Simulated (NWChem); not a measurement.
```json
[
 {"": "A", "SMILES": "C=C(C)Br", "formula": "C3H5Br", "geometry optimised at": "PBE0/def2-SVP"},
 {"": "B", "SMILES": "[Cl][GeH2][SiH2]O", "formula": "GeSiH5OCl", "geometry optimised at": "PBE0/def2-SVP"},
 {"": "C", "SMILES": "CB(F)C(F)F", "formula": "C2H4BF3", "geometry optimised at": "PBE0/def2-SVP"},
 {"": "D", "SMILES": "N[Si]Br", "formula": "SiNH2Br, singlet", "geometry optimised at": "B3LYP/6-31G* (spherical d)"}
]
```

Rank by dipole moment, lowest first, as NWChem gives it at B3LYP/pcseg-2. Flexible species stand in one conformer each, which need not be the lowest.

C (1.07 D), A (1.67 D), B (2.10 D), D (2.98 D)
